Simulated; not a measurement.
Reactions of C$_{2}$H$_{10}$BNSi, SMILES `CBN[SiH2]C`.

Program: an electronic-structure code. Geometries: PBE0-D4/def2-TZVP. ΔE: electronic, gas phase. CBS: MP2 limit from def2 TZ/QZ plus the TZ coupled-cluster correction, frozen cores. This one scheme is used for every species, atoms too. Functionals use def2-TZVPP. Open shells (•) are unrestricted, without spin–orbit coupling. Spin–orbit coupling would lower the free atoms: a little for B, C, Si. Elements past krypton have def2 core potentials. For I, Se outer-core shells are correlated without core-valence functions, so the limit isn't a true one: a few kJ/mol of doubt a bond, and 10 to 20 or more in all where bonds break to atoms. Scalar relativity is left out up to krypton. One conformer a species, not always the lowest.

```json
{"reaction": "`CBN[SiH2]C` + `OCO` → `C[SiH2]OCO` + `CBN`", "CCSD/CBS(def2) (kcal/mol)": "-11.2", "PBE0-D4 (kcal/mol)": "-10.5"}
{"reaction": "`CBN[SiH2]C` → B• + 2 C• + 10 H• + N• + Si•", "CCSD/CBS(def2) (kcal/mol)": "1317.2", "PBE0-D4 (kcal/mol)": "1333.9"}
{"reaction": "`CBN[SiH2]C` → `CBN[SiH3]` + `[CH2]` (triplet)", "CCSD/CBS(def2) (kcal/mol)": "112.7", "PBE0-D4 (kcal/mol)": "115.0"}
{"reaction": "`CBN[SiH2]C` + `[SiH3]N[SiH3]` → `CBN([SiH3])[SiH3]` + `C[SiH2]N`", "CCSD/CBS(def2) (kcal/mol)": "4.8", "PBE0-D4 (kcal/mol)": "4.7"}
{"reaction": "`CBN[SiH2]C` → `CBN` + `C[SiH]`", "CCSD/CBS(def2) (kcal/mol)": "65.9", "PBE0-D4 (kcal/mol)": "67.5"}
{"reaction": "`CBN[SiH2]C` + `C=[Se]` → `CBC=[Se]` + `C[SiH2]N`", "CCSD/CBS(def2) (kcal/mol)": "26.3", "PBE0-D4 (kcal/mol)": "23.9"}
{"reaction": "`CBN[SiH2]C` + HI → `CI` + `BN[SiH2]C`", "CCSD/CBS(def2) (kcal/mol)": "11.0", "PBE0-D4 (kcal/mol)": "12.7"}
{"reaction": "`CBN[SiH2]C` + `N=CO` → `COC=N` + `BN[SiH2]C`", "CCSD/CBS(def2) (kcal/mol)": "21.0", "PBE0-D4 (kcal/mol)": "21.9"}
{"reaction": "`CBN[SiH2]C` + H₂ → `CBN[SiH3]` + CH₄", "CCSD/CBS(def2) (kcal/mol)": "-5.7", "PBE0-D4 (kcal/mol)": "-4.9"}
{"reaction": "`CBN[SiH2]C` + `OC=[Se]` → `CBOC=[Se]` + `C[SiH2]N`", "CCSD/CBS(def2) (kcal/mol)": "2.4", "PBE0-D4 (kcal/mol)": "4.2"}
```

Task: Give the CCSD(T)/CBS values in the same order. (Estimate.)

Result: The calculation gave: -10.9, 1331.1, 115.5, 4.5, 66.7, 25.7, 10.8, 21.0, -4.8, 2.6 kcal/mol.

Largest T1 diagnostic: 0.018, for `CBC=[Se]`.

Wall times of runs on species here (2 to 15 atoms): PBE0-D4/def2-TZVPP single point (21 runs), 0.05 to 9.5 s each on 2 to 4 threads, plus one NVIDIA H100 GPU for one of the runs; PBE0-D4/def2-TZVP relaxation (21 runs), 0.15 to 87 s each on 2 to 4 threads, plus one NVIDIA H100 GPU for one of the runs; CCSD(T)/def2-TZVPP single point (21 runs), 0.1 s to 13 min each on 2 to 4 threads, plus one NVIDIA H100 GPU for 3 of the runs; PBE0-D4/def2-TZVP vibrational analysis (18 runs), 0.15 s to 3.8 min each on 2 to 4 threads, plus one NVIDIA H100 GPU for one of the runs. They ran on various AMD EPYC, Arm Neoverse and Intel Xeon processors (where recorded). Some hosts and some GPUs were shared, and the program was a development build.
